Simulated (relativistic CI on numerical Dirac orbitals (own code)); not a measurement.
# Charge states of astatine

Calculated at this level of theory: Dirac-Coulomb-Breit CI, KLI orbitals optimised for each configuration, model QED (radiative potential, 1s self-energy scaled to tabulated hydrogen-like ionisation energies), valence Slater integrals scaled by 0.9 (own radial code, finite nucleus).

Each species is treated in one configuration, given outside its closed core. Radial values are for the open shell of highest l, unscaled and averaged over j; ζ includes the Breit term. Labels give the leading LS character, summed over repeated terms.

```tsv
Ion	Configuration	Its lowest level	LS weight (%)	⟨r⟩ (bohr)	⟨r²⟩ (bohr²)	g_J	g√(J(J+1))	F² (cm⁻¹)	F⁴ (cm⁻¹)
At²⁴⁺	4d10.4f14.5s	2S_1/2	100	0.7137	0.5671	1.999	1.73		
At²⁵⁺	4d10.4f14	1S_0	100				0.00		
At²⁶⁺	4d10.4f13	2F°_7/2	100	0.391	0.1774	1.139	4.52		
At²⁷⁺	4d10.4f12	3H_6	97	0.3858	0.1724	1.158	7.50	267800	173400
At²⁸⁺	4d10.4f11	4I°_15/2	88	0.3809	0.1676	1.179	9.42	272000	176400
At²⁹⁺	4d10.4f10	5I_8	69	0.3761	0.1631	1.202	10.20	276200	179300
At³⁰⁺	4d10.4f9	6H°_15/2	55	0.3715	0.1588	1.250	9.98	280400	182300
At³¹⁺	4d10.4f8	J = 6 (mixed)	50	0.367	0.1548	1.373	8.90	284600	185200
At³²⁺	4d10.4f7	J = 7/2 (mixed)	48	0.3627	0.1509	1.769	7.02	288700	188000
At³³⁺	4d10.4f6	J = 0 (mixed)	44	0.3585	0.1472		0.00	292700	190900
At³⁴⁺	4d10.4f5	J = 5/2 (mixed)	36	0.3544	0.1436	0.612	1.81	296800	193700
At³⁵⁺	4d10.4f4	5I_4	59	0.3505	0.1402	0.706	3.16	300800	196500
At³⁶⁺	4d10.4f3	4I°_9/2	69	0.3466	0.137	0.788	3.92	304800	199300
At³⁷⁺	4d10.4f2	3H_4	82	0.3429	0.1339	0.834	3.73	308700	202100
At³⁸⁺	4d10.4f	2F°_5/2	100	0.3393	0.1309	0.852	2.52		
At³⁹⁺	4d10	1S_0	100				0.00		
At⁴⁰⁺	4d9	2D_5/2	100	0.357	0.1458	1.195	3.53		
At⁴¹⁺	4d8	3F_4	86	0.3547	0.1439	1.209	5.41	282300	192100
At⁴²⁺	4d7	4F_9/2	57	0.3524	0.1421	1.220	6.07	284000	193300
At⁴³⁺	4d6	J = 4 (mixed)	41	0.3501	0.1402	1.236	5.53	285700	194600
At⁴⁴⁺	4d5	J = 5/2 (mixed)	26	0.3479	0.1385	1.269	3.75	287400	195800
At⁴⁵⁺	4d4	3P_0	61	0.3457	0.1367		0.00	289100	197000
At⁴⁶⁺	4d3	?	?	?	?	?	?	?	?
At⁴⁷⁺	4d2	3F_2	72	0.3414	0.1333	0.769	1.88	292500	199400
```

(1) Fill in the row of At⁴⁶⁺.

Answers

(1) Its lowest level J = 3/2 (mixed); LS weight (%) 43; ⟨r⟩ (bohr) 0.3435; ⟨r²⟩ (bohr²) 0.135; g_J 0.734; g√(J(J+1)) 1.42; F² (cm⁻¹) 290800; F⁴ (cm⁻¹) 198200.

Timing: 24 timed runs behind this took 0.06 to 0.15 s of wall time each (median 0.09 s), on one thread (processor not recorded).
